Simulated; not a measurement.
CH3, charge +1, singlet, geometry from GFN2-xTB (a state made from the parent by changing its charge); MP2/def2-SVP.

Here is a job for the program.
Input:
```yaml
crystal:
  periodic: [false, false, false]
  atoms:
    - {symbol: C, position_ang: [0.00000000, 0.00000000, 0.00000000]}
    - {symbol: H, position_ang: [-0.02919909, 1.10223453, -0.00753304]}
    - {symbol: H, position_ang: [0.96917603, -0.52580274, 0.00772045]}
    - {symbol: H, position_ang: [-0.93997694, -0.57643180, -0.00018741]}
basis:
  gaussian:
    orbitals: def2-SVP
total_charge: 1
magnetization: {spin_polarized: false}
correlation: {method: mp2, electrons: outside_noble_gas}
accuracy: high
```

Output, abridged:

```
Functional definition: HF
621 factors; integrals over basis functions are off by at most 2.2e-9 eV
mean field evaluation 1: about -1066.3179 eV, gradient 1.2e1 eV
mean field evaluation 2: about -1066.3167 eV, gradient 1.2e1 eV
mean field evaluation 4: about -1066.7299 eV, gradient 5.6e-1 eV
mean field evaluation 8: about -1066.7309 eV, gradient 7.4e-8 eV
mean field -1066.73092503 eV, -39.2016384388 hartree, gradient 3.1e-8 eV, S^2 0.000000; 0 other end points of the search recorded, 0 dependent functions left out
1 core orbitals not correlated
reference -1066.73092503 eV, -39.2016384388 hartree; 3, 3 occupied and 25, 25 virtual orbitals, 621 factors
second order -2.92424678 eV of doubles, -0.00000000 eV of singles
Total energy: -1069.65517181 eV, -39.3091025257 hartree
```
